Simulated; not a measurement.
**Nudged elastic band run: ClH4O3Ti**

The input (input.yaml):

```yaml
crystal:
  periodic: [false, false, false]
  atoms:
    - { symbol: Ti, position_ang: [0.001411, 0.072858, -0.120467] }
    - { symbol: Cl, position_ang: [0.110206, 0.502982, 2.069554] }
    - { symbol: O, position_ang: [1.648357, -0.045351, -0.82398] }
    - { symbol: H, position_ang: [2.185385, -0.856796, -0.876451] }
    - { symbol: O, position_ang: [-0.857345, 1.399673, -0.969112] }
    - { symbol: H, position_ang: [-1.815535, 1.468716, -1.129539] }
    - { symbol: O, position_ang: [-0.871471, -1.471927, -0.269116] }
    - { symbol: H, position_ang: [-1.35114, -2.082994, 0.31468] }
    - { symbol: H, position_ang: [-0.142069, -0.635661, 5.311529] }
magnetization:
  spin_polarized: true
  initial_magnetization: 1
basis:
  gaussian: { orbitals: def2-SVP }
hamiltonian:
  xc: pbe
neb:
  order_check: false
  images: 5
  f_tol: 0.05
  max_iterations: 60
  final_atoms:
    - { symbol: Ti, position_ang: [0.00407418, -0.04013719, -0.64004411] }
    - { symbol: Cl, position_ang: [-0.656502, -0.82541872, 4.13849135] }
    - { symbol: O, position_ang: [1.36142515, -0.76273818, -1.58735739] }
    - { symbol: H, position_ang: [2.24681272, -1.11478625, -1.39902482] }
    - { symbol: O, position_ang: [-1.30766411, 0.6967867, -1.63593294] }
    - { symbol: H, position_ang: [-2.08501564, 1.26486292, -1.50901013] }
    - { symbol: O, position_ang: [0.06462004, 0.1189583, 1.13742509] }
    - { symbol: H, position_ang: [0.12676631, 0.32120287, 2.08769712] }
    - { symbol: H, position_ang: [-0.84671765, -1.30723047, 2.91485382] }
  initial_path:
    images:
      - { positions_ang: [[0.001411, 0.072858, -0.120467], [0.110206, 0.502982, 2.069554], [1.648357, -0.045351, -0.82398], [2.185385, -0.856796, -0.876451], [-0.857345, 1.399673, -0.969112], [-1.815535, 1.468716, -1.129539], [-0.871471, -1.471927, -0.269116], [-1.35114, -2.082994, 0.31468], [-0.142069, -0.635661, 5.311529]] }
      - { positions_ang: [[0.0008573, 0.04798175, -0.08061308], [0.0740407, 0.33863284, 2.25272529], [1.702195, -0.03191556, -0.76320382], [2.16554579, -0.89044033, -0.83571159], [-0.87312077, 1.45387046, -0.8616156], [-1.83125358, 1.42274243, -1.04208406], [-0.88277535, -1.50498575, -0.3902851], [-1.35396394, -2.06641033, 0.25718305], [-0.09372615, -0.4179755, 4.97070291]] }
      - { positions_ang: [[0.00030361, 0.0231055, -0.04075917], [0.0378754, 0.17428367, 2.43589658], [1.75603299, -0.01848013, -0.70242764], [2.14570659, -0.92408466, -0.79497218], [-0.88889654, 1.50806792, -0.7541192], [-1.84697216, 1.37676886, -0.95462912], [-0.89407971, -1.53804451, -0.5114542], [-1.35678788, -2.04982665, 0.19968611], [-0.04538331, -0.20029001, 4.62987682]] }
      - { positions_ang: [[-0.00025009, -0.00177075, -0.00090525], [0.0017101, 0.00993451, 2.61906787], [1.80987099, -0.00504469, -0.64165147], [2.12586738, -0.957729, -0.75423277], [-0.90467231, 1.56226539, -0.64662279], [-1.86269074, 1.3307953, -0.86717417], [-0.90538406, -1.57110326, -0.63262331], [-1.35961182, -2.03324298, 0.14218916], [0.00295954, 0.01739549, 4.28905073]] }
      - { positions_ang: [[0.00119133, -0.01455956, -0.21395154], [-0.21769393, -0.26851657, 3.12554236], [1.66038904, -0.25760919, -0.95688677], [2.1661825, -1.01008141, -0.96916345], [-1.03900291, 1.27377249, -0.97639284], [-1.93679904, 1.30881784, -1.08111949], [-0.58204936, -1.00774941, -0.04260717], [-0.86415244, -1.2484277, 0.79069181], [-0.28026619, -0.4241465, 3.8309851]] }
      - { positions_ang: [[0.00263276, -0.02734837, -0.42699782], [-0.43709796, -0.54696764, 3.63201686], [1.5109071, -0.51017369, -1.27212208], [2.20649761, -1.06243383, -1.18409414], [-1.17333351, 0.9852796, -1.30616289], [-2.01090734, 1.28684038, -1.29506481], [-0.25871466, -0.44439555, 0.54740896], [-0.36869307, -0.46361241, 1.43919447], [-0.56349192, -0.86568848, 3.37291946]] }
      - { positions_ang: [[0.00407418, -0.04013719, -0.64004411], [-0.656502, -0.82541872, 4.13849135], [1.36142515, -0.76273818, -1.58735739], [2.24681272, -1.11478625, -1.39902482], [-1.30766411, 0.6967867, -1.63593294], [-2.08501564, 1.26486292, -1.50901013], [0.06462004, 0.1189583, 1.13742509], [0.12676631, 0.32120287, 2.08769712], [-0.84671765, -1.30723047, 2.91485382]] }
```

Launched with:

```bash
$ dft run input.yaml --threads 4 --pin off --max-ram 5120MiB --backend cpu --events-out ev --progress --plain --runs-dir out
```

Output, in part (warnings, iteration lines):

```
NEB end point (image 0): max|allowed force component| = 7.888e-3 eV/Å (the criterion of neb.relax_end_points is 1.000e-2)
WARN: NEB end point (image 6): max|allowed force component| = 6.766e-1 eV/Å (the criterion of neb.relax_end_points is 1.000e-2). That is over neb.f_tol: it is no minimum, so the barrier can be far off. Relax it first
NEB iter   1: max|band force component| = 4.540e2 eV/Å  barrier→ = 122.6102 eV  barrier← = 122.5695 eV  Δτ_max = 0.2000 Å  (422 SCF iters)
NEB iter   2: max|band force component| = 1.243e2 eV/Å  barrier→ = 35.5322 eV  barrier← = 35.4915 eV  Δτ_max = 0.2000 Å  (202 SCF iters)
NEB iter   3: max|band force component| = 8.905e1 eV/Å  barrier→ = 18.4761 eV  barrier← = 18.4354 eV  Δτ_max = 0.1935 Å  (198 SCF iters)
NEB iter   4: max|band force component| = 4.522e1 eV/Å  barrier→ = 7.8435 eV  barrier← = 7.8028 eV  Δτ_max = 0.2000 Å  (199 SCF iters)
NEB iter   5: max|band force component| = 2.440e1 eV/Å  barrier→ = 3.5251 eV  barrier← = 3.4844 eV  Δτ_max = 0.2000 Å  (200 SCF iters)
NEB iter   6: max|band force component| = 1.310e1 eV/Å  barrier→ = 1.7631 eV  barrier← = 1.7224 eV  Δτ_max = 0.2000 Å  (202 SCF iters)
NEB iter   7: max|band force component| = 3.812e0 eV/Å  barrier→ = 1.7669 eV  barrier← = 1.7262 eV  Δτ_max = 0.1012 Å  (205 SCF iters)
NEB iter   8: max|band force component| = 3.880e0 eV/Å  barrier→ = 0.8515 eV  barrier← = 0.8108 eV  Δτ_max = 0.0508 Å  (201 SCF iters)
NEB iter   9: max|band force component| = 2.582e0 eV/Å  barrier→ = 0.7137 eV  barrier← = 0.6730 eV  Δτ_max = 0.0502 Å  (180 SCF iters)
NEB iter  10: max|band force component| = 1.208e0 eV/Å  barrier→ = 0.5478 eV  barrier← = 0.5071 eV  Δτ_max = 0.1011 Å  (179 SCF iters)
NEB iter  11: max|band force component| = 7.145e-1 eV/Å  barrier→ = 0.4224 eV  barrier← = 0.3817 eV  Δτ_max = 0.1021 Å  (181 SCF iters)
NEB iter  12: max|band force component| = 3.349e-1 eV/Å  barrier→ = 0.3603 eV  barrier← = 0.3196 eV  CI = image 2  Δτ_max = 0.2000 Å  (192 SCF iters)
NEB iter  13: max|band force component| = 8.286e-1 eV/Å  barrier→ = 0.3458 eV  barrier← = 0.3051 eV  CI = image 2  Δτ_max = 0.1010 Å  (189 SCF iters)
NEB iter  14: max|band force component| = 3.800e-1 eV/Å  barrier→ = 0.3424 eV  barrier← = 0.3017 eV  CI = image 2  Δτ_max = 0.2000 Å  (181 SCF iters)
NEB iter  15: max|band force component| = 2.344e-1 eV/Å  barrier→ = 0.3422 eV  barrier← = 0.3015 eV  CI = image 2  Δτ_max = 0.1989 Å  (191 SCF iters)
NEB iter  16: max|band force component| = 1.896e-1 eV/Å  barrier→ = 0.3554 eV  barrier← = 0.3147 eV  CI = image 2  Δτ_max = 0.1003 Å  (182 SCF iters)
NEB iter  17: max|band force component| = 1.715e-1 eV/Å  barrier→ = 0.3631 eV  barrier← = 0.3224 eV  CI = image 2  Δτ_max = 0.0501 Å  (181 SCF iters)
NEB iter  18: max|band force component| = 1.895e-1 eV/Å  barrier→ = 0.3592 eV  barrier← = 0.3185 eV  CI = image 2  Δτ_max = 0.0503 Å  (173 SCF iters)
NEB iter  19: max|band force component| = 2.190e-1 eV/Å  barrier→ = 0.3569 eV  barrier← = 0.3162 eV  CI = image 2  Δτ_max = 0.0509 Å  (174 SCF iters)
NEB iter  20: max|band force component| = 2.204e-1 eV/Å  barrier→ = 0.3526 eV  barrier← = 0.3119 eV  CI = image 2  Δτ_max = 0.0502 Å  (176 SCF iters)
NEB iter  21: max|band force component| = 1.788e-1 eV/Å  barrier→ = 0.3496 eV  barrier← = 0.3089 eV  CI = image 2  Δτ_max = 0.1008 Å  (174 SCF iters)
NEB iter  22: max|band force component| = 1.310e-1 eV/Å  barrier→ = 0.3461 eV  barrier← = 0.3054 eV  CI = image 2  Δτ_max = 0.2000 Å  (172 SCF iters)
NEB iter  23: max|band force component| = 2.142e-1 eV/Å  barrier→ = 0.3459 eV  barrier← = 0.3052 eV  CI = image 2  Δτ_max = 0.1022 Å  (185 SCF iters)
NEB iter  24: max|band force component| = 1.089e-1 eV/Å  barrier→ = 0.3445 eV  barrier← = 0.3038 eV  CI = image 2  Δτ_max = 0.1011 Å  (173 SCF iters)
NEB iter  25: max|band force component| = 1.198e-1 eV/Å  barrier→ = 0.3422 eV  barrier← = 0.3015 eV  CI = image 2  Δτ_max = 0.0499 Å  (172 SCF iters)
NEB iter  26: max|band force component| = 5.569e-2 eV/Å  barrier→ = 0.3411 eV  barrier← = 0.3004 eV  CI = image 2  Δτ_max = 0.1014 Å  (172 SCF iters)
NEB iter  27: max|band force component| = 9.752e-2 eV/Å  barrier→ = 0.3404 eV  barrier← = 0.2997 eV  CI = image 2  Δτ_max = 0.0499 Å  (173 SCF iters)
NEB iter  28: max|band force component| = 5.118e-2 eV/Å  barrier→ = 0.3401 eV  barrier← = 0.2994 eV  CI = image 2  Δτ_max = 0.0984 Å  (174 SCF iters)
NEB iter  29: max|band force component| = 1.117e-1 eV/Å  barrier→ = 0.3393 eV  barrier← = 0.2986 eV  CI = image 2  Δτ_max = 0.0497 Å  (173 SCF iters)
NEB iter  30: max|band force component| = 9.412e-2 eV/Å  barrier→ = 0.3379 eV  barrier← = 0.2972 eV  CI = image 2  Δτ_max = 0.0500 Å  (171 SCF iters)
NEB iter  31: max|band force component| = 7.953e-2 eV/Å  barrier→ = 0.3366 eV  barrier← = 0.2959 eV  CI = image 2  Δτ_max = 0.0500 Å  (173 SCF iters)
NEB iter  32: max|band force component| = 1.500e-1 eV/Å  barrier→ = 0.3368 eV  barrier← = 0.2961 eV  CI = image 2  Δτ_max = 0.0252 Å  (174 SCF iters)
NEB iter  33: max|band force component| = 1.191e-1 eV/Å  barrier→ = 0.3347 eV  barrier← = 0.2940 eV  CI = image 2  Δτ_max = 0.0498 Å  (172 SCF iters)
NEB iter  34: max|band force component| = 9.130e-2 eV/Å  barrier→ = 0.3340 eV  barrier← = 0.2933 eV  CI = image 2  Δτ_max = 0.0498 Å  (174 SCF iters)
NEB iter  35: max|band force component| = 9.028e-2 eV/Å  barrier→ = 0.3312 eV  barrier← = 0.2905 eV  CI = image 2  Δτ_max = 0.0498 Å  (168 SCF iters)
NEB iter  36: max|band force component| = 1.026e-1 eV/Å  barrier→ = 0.3282 eV  barrier← = 0.2875 eV  CI = image 2  Δτ_max = 0.0499 Å  (174 SCF iters)
NEB iter  37: max|band force component| = 1.084e-1 eV/Å  barrier→ = 0.3253 eV  barrier← = 0.2846 eV  CI = image 2  Δτ_max = 0.0991 Å  (173 SCF iters)
NEB iter  38: max|band force component| = 1.191e-1 eV/Å  barrier→ = 0.3211 eV  barrier← = 0.2804 eV  CI = image 2  Δτ_max = 0.1943 Å  (173 SCF iters)
NEB iter  39: max|band force component| = 1.671e-1 eV/Å  barrier→ = 0.3181 eV  barrier← = 0.2774 eV  CI = image 2  Δτ_max = 0.1972 Å  (187 SCF iters)
NEB iter  40: max|band force component| = 2.005e-1 eV/Å  barrier→ = 0.3151 eV  barrier← = 0.2744 eV  CI = image 2  Δτ_max = 0.1023 Å  (188 SCF iters)
NEB iter  41: max|band force component| = 3.650e-1 eV/Å  barrier→ = 0.3222 eV  barrier← = 0.2814 eV  CI = image 2  Δτ_max = 0.0501 Å  (183 SCF iters)
NEB iter  42: max|band force component| = 1.181e-1 eV/Å  barrier→ = 0.3138 eV  barrier← = 0.2731 eV  CI = image 2  Δτ_max = 0.1021 Å  (181 SCF iters)
NEB iter  43: max|band force component| = 6.102e-1 eV/Å  barrier→ = 0.3117 eV  barrier← = 0.2710 eV  CI = image 2  Δτ_max = 0.0507 Å  (183 SCF iters)
NEB iter  44: max|band force component| = 1.184e0 eV/Å  barrier→ = 0.3117 eV  barrier← = 0.2710 eV  CI = image 2  Δτ_max = 0.0250 Å  (178 SCF iters)
NEB iter  45: max|band force component| = 8.784e-1 eV/Å  barrier→ = 0.3111 eV  barrier← = 0.2704 eV  CI = image 2  Δτ_max = 0.0502 Å  (181 SCF iters)
NEB iter  46: max|band force component| = 2.168e-1 eV/Å  barrier→ = 0.3107 eV  barrier← = 0.2700 eV  CI = image 2  Δτ_max = 0.1005 Å  (181 SCF iters)
NEB iter  47: max|band force component| = 4.151e-1 eV/Å  barrier→ = 0.3093 eV  barrier← = 0.2686 eV  CI = image 2  Δτ_max = 0.0503 Å  (180 SCF iters)
NEB iter  48: max|band force component| = 2.789e-1 eV/Å  barrier→ = 0.3106 eV  barrier← = 0.2699 eV  CI = image 2  Δτ_max = 0.0503 Å  (180 SCF iters)
NEB iter  49: max|band force component| = 3.434e-1 eV/Å  barrier→ = 0.3100 eV  barrier← = 0.2693 eV  CI = image 2  Δτ_max = 0.0252 Å  (172 SCF iters)
NEB iter  50: max|band force component| = 3.505e-1 eV/Å  barrier→ = 0.3116 eV  barrier← = 0.2709 eV  CI = image 2  Δτ_max = 0.0251 Å  (179 SCF iters)
NEB iter  51: max|band force component| = 2.890e-1 eV/Å  barrier→ = 0.3100 eV  barrier← = 0.2693 eV  CI = image 2  Δτ_max = 0.0503 Å  (175 SCF iters)
NEB iter  52: max|band force component| = 2.967e-1 eV/Å  barrier→ = 0.3101 eV  barrier← = 0.2694 eV  CI = image 2  Δτ_max = 0.1020 Å  (176 SCF iters)
NEB iter  53: max|band force component| = 2.783e-1 eV/Å  barrier→ = 0.3100 eV  barrier← = 0.2693 eV  CI = image 2  Δτ_max = 0.1029 Å  (175 SCF iters)
NEB iter  54: max|band force component| = 5.198e-1 eV/Å  barrier→ = 0.3165 eV  barrier← = 0.2758 eV  CI = image 2  Δτ_max = 0.0512 Å  (183 SCF iters)
NEB iter  55: max|band force component| = 4.264e-1 eV/Å  barrier→ = 0.3211 eV  barrier← = 0.2804 eV  CI = image 2  Δτ_max = 0.1007 Å  (172 SCF iters)
NEB iter  56: max|band force component| = 4.256e-1 eV/Å  barrier→ = 0.3180 eV  barrier← = 0.2773 eV  CI = image 2  Δτ_max = 0.1013 Å  (174 SCF iters)
NEB iter  57: max|band force component| = 3.820e-1 eV/Å  barrier→ = 0.3129 eV  barrier← = 0.2722 eV  CI = image 2  Δτ_max = 0.1008 Å  (178 SCF iters)
NEB iter  58: max|band force component| = 3.866e-1 eV/Å  barrier→ = 0.3120 eV  barrier← = 0.2713 eV  CI = image 2  Δτ_max = 0.0501 Å  (176 SCF iters)
NEB iter  59: max|band force component| = 1.261e-1 eV/Å  barrier→ = 0.3100 eV  barrier← = 0.2693 eV  CI = image 2  Δτ_max = 0.1008 Å  (177 SCF iters)
NEB iter  60: max|band force component| = 1.979e-1 eV/Å  barrier→ = 0.3062 eV  barrier← = 0.2654 eV  CI = image 2  Δτ_max = 0.0502 Å  (179 SCF iters)
Error: NEB band did not converge after 60 iterations: max|band force component| = 1.98e-1 eV/Å (threshold 5.0e-2); raise `neb.max_iterations` in a new run, which can start from the last band evaluated (`neb.initial_path`, with `crystal.atoms` and `neb.final_atoms` set to its first and last images), …
```

It did not converge within its limit. The band didn't meet its force threshold, so its energies are provisional: the largest band force was still 0.20 eV/Å, and over the last iterations the top stayed at 0.31 eV. Neighbouring images lie up to 2.7 Å apart, so the band is torn or far too coarse. The end points aren't both relaxed to the band's threshold either. Inner images lie below an end point, which means an intermediate or an end that isn't the lowest structure nearby.

Final band (atoms are numbered from 1 in the order of the input):

```json
{"image": "0", "path coordinate (Å)": "0.00", "energy (kJ/mol)": "0.0", "Ti1–Cl2 (Å)": "2.23", "Cl2–H9 (Å)": "3.45"}
{"image": "1", "path coordinate (Å)": "1.79", "energy (kJ/mol)": "-1.1", "Ti1–Cl2 (Å)": "2.24", "Cl2–H9 (Å)": "3.21"}
{"image": "2", "path coordinate (Å)": "3.59", "energy (kJ/mol)": "29.5", "Ti1–Cl2 (Å)": "2.83", "Cl2–H9 (Å)": "1.36"}
{"image": "3", "path coordinate (Å)": "6.25", "energy (kJ/mol)": "-69.7", "Ti1–Cl2 (Å)": "2.35", "Cl2–H9 (Å)": "1.93"}
{"image": "4", "path coordinate (Å)": "8.91", "energy (kJ/mol)": "-16.6", "Ti1–Cl2 (Å)": "3.85", "Cl2–H9 (Å)": "1.33"}
{"image": "5", "path coordinate (Å)": "11.57", "energy (kJ/mol)": "-18.5", "Ti1–Cl2 (Å)": "4.61", "Cl2–H9 (Å)": "1.33"}
{"image": "6", "path coordinate (Å)": "14.23", "energy (kJ/mol)": "3.9", "Ti1–Cl2 (Å)": "4.89", "Cl2–H9 (Å)": "1.33"}
```

Time of the run: 12 min on 4 threads of Arm Neoverse V1, on a shared host, peak memory 0.24 GiB.
